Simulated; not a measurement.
Isoelectronic series with 15 electrons, each ion in its NIST ground configuration. All-electron calculation, Dirac Kohn-Sham, PBE, spin-unpolarised, spherical densities, finite nucleus; open shells fill j = l - 1/2 first; Fermi nuclear charge, rms radius of each element as measured or else 0.836 A^(1/3) + 0.57 fm. Program: a radial shooting solver on a logarithmic mesh with Libxc functionals. Total energies (hartree) and orbital eigenvalues (eV) (* marks an orbital that is empty in some or all of the ions):

ion	configuration	E (hartree)	3d5/2*	3d3/2*	3p3/2	3p1/2	3s1/2	2p3/2
Ho52+	[Ne] 3s2 3p3	-9863.6020	-4494.056	-4548.642	-4751.683	-4979.383	-5126.724	-11604.75
Er53+	[Ne] 3s2 3p3	-10193.2963	-4661.348	-4719.813	-4926.720	-5170.897	-5321.586	-12010.85
Tm54+	[Ne] 3s2 3p3	-10529.5077	-4831.702	-4894.250	-5105.038	-5366.646	-5520.738	-12424.13
Yb55+	[Ne] 3s2 3p3	-10872.2284	-5005.121	-5071.965	-5286.649	-5566.683	-5724.199	-12844.59
Lu56+	[Ne] 3s2 3p3	-11221.6064	-5181.605	-5252.967	-5471.562	-5771.066	-5932.052	-13272.26
Hf57+	[Ne] 3s2 3p3	-11577.7704	-5361.156	-5437.263	-5659.786	-5979.853	-6144.374	-13707.15
Ta58+	[Ne] 3s2 3p3	-11940.7483	-5543.777	-5624.865	-5851.333	-6193.104	-6361.199	-14149.27
W59+	[Ne] 3s2 3p3	-12310.6420	-5729.471	-5815.783	-6046.211	-6410.883	-6582.596	-14598.64
Re60+	[Ne] 3s2 3p3	-12687.5673	-5918.237	-6010.026	-6244.432	-6633.255	-6808.637	-15055.27
Os61+	[Ne] 3s2 3p3	-13071.5813	-6110.080	-6207.607	-6446.008	-6860.288	-7039.373	-15519.18
Ir62+	[Ne] 3s2 3p3	-13462.8761	-6305.001	-6408.534	-6650.947	-7092.055	-7274.913	-15990.39
Pt63+	[Ne] 3s2 3p3	-13861.4785	-6503.002	-6612.819	-6859.261	-7328.628	-7515.294	-16468.90
Au64+	[Ne] 3s2 3p3	-14267.5532	-6704.085	-6820.473	-7070.963	-7570.086	-7760.616	-16954.75
Hg65+	[Ne] 3s2 3p3	-14681.1810	-6908.252	-7031.507	-7286.063	-7816.508	-8010.943	-17447.94
Tl66+	[Ne] 3s2 3p3	-15102.5326	-7115.506	-7245.932	-7504.572	-8067.979	-8266.380	-17948.48
Pb67+	[Ne] 3s2 3p3	-15531.6928	-7325.849	-7463.761	-7726.504	-8324.585	-8526.993	-18456.41
Bi68+	[Ne] 3s2 3p3	-15968.8271	-7539.283	-7685.005	-7951.869	-8586.419	-8792.888	-18971.73
Po69+	[Ne] 3s2 3p3	-16414.0232	-7755.811	-7909.676	-8180.682	-8853.575	-9064.134	-19494.46
At70+	[Ne] 3s2 3p3	-16867.6133	-7975.433	-8137.785	-8412.950	-9126.157	-9340.917	-20024.61
Rn71+	[Ne] 3s2 3p3	-17329.1891	-8198.158	-8369.351	-8648.697	-9404.255	-9623.077	-20562.24
Fr72+	[Ne] 3s2 3p3	-17799.6788	-8423.979	-8604.377	-8887.922	-9687.998	-9911.081	-21107.31
Ra73+	[Ne] 3s2 3p3	-18278.8429	-8652.903	-8842.881	-9130.644	-9977.489	-10204.85	-21659.86

Cost: 22 timed runs behind this took 0.05 to 0.06 s of wall time each (median 0.06 s), on one thread (processor not recorded).
